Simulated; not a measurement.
The same ligand exchange along the group Sc, Y.

Isolated molecules relaxed with PBE0-D4/def2-TZVP; ΔE leaves out vibrations. CBS: MP2 limit from def2 TZ/QZ plus the TZ coupled-cluster correction, frozen cores. This one scheme is used for every species. Functionals use def2-TZVPP. Elements past krypton have def2 core potentials. For Sc, Y outer-core shells are correlated without core-valence functions, which leaves a few kJ/mol of doubt a bond. Scalar relativity is left out up to krypton. One conformer a species, not always the lowest.

```tsv
reaction	r2SCAN-D4 (kJ/mol)	PBE0-D4 (kJ/mol)	CCSD(T)/CBS(def2) (kJ/mol)
`[NH2][Sc]([OH])[OH]` + CH₃OH → `C[O][Sc]([OH])[OH]` + NH₃	-76	-73	-76
`[NH2][Y]([OH])[OH]` + CH₃OH → `C[O][Y]([OH])[OH]` + NH₃	-81	-78	-80
```

Largest T1 diagnostic: 0.016, for `C[O][Sc]([OH])[OH]`.

Wall-clock times of runs on species here: CCSD(T)/def2-TZVPP single point (6 runs), 1.6 s to 4.7 min each. They ran on 2 to 4 threads of various AMD EPYC and Arm Neoverse processors (where recorded). Some shared hosts; development build.
